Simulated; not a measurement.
Charge is removed step by step from the 6s level of U7+, starting from [Hg] 6p5. Method: scalar-relativistic Kohn-Sham, PBE, spin-unpolarised, spherical densities, point nucleus; computed with a radial shooting solver on a logarithmic mesh with Libxc functionals. At the starting occupation the eigenvalue is -128.98 eV. Estimate the energy to remove one whole electron from this level, the eigenvalue at the end, and how far E(n) bends from a straight line.

Answer. Delta-SCF 136.78 eV; final eigenvalue -144.78 eV; the deviation from the straight line is -1.974 eV at 0.5 electron removed, the largest on the grid computed. Slater's transition state (half an electron removed) gives 136.84 eV. Integrating minus the eigenvalue over the occupation (Janak's theorem) gives 136.85 eV. In this scalar-relativistic scheme the density is built from large components alone, so the theorem holds only approximately. The mean slope of the eigenvalue, de/dn, is 15.8 eV per electron.

Cost: 11 timed runs behind this took 0.22 s of wall time each, on one thread (processor not recorded).
